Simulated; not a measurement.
H2AlBCl, SMILES `[BH2][Al-][Cl]` (charge -1, multiplicity 1).

Z-matrix (Å, degrees):
```
B
H 1 1.2186
H 1 1.2193 2 112.09
Al 1 2.0673 2 118.38 3 141.90
Cl 4 2.2284 1 123.68 2 110.62
```
Charge -1, spin multiplicity 1.

### Question
Give the natural occupations of the active orbitals, the CASSCF energy and the corrected energy for all-electron SC-NEVPT2@CASSCF(2e,2o)/aug-cc-pVTZ // PBE0-D3(BJ)/def2-TZVPD.

### Answer

The natural occupations is 1.85, 0.15. The CASSCF energy is -727.3388 Ha and the corrected energy comes out as -727.7112 Ha.
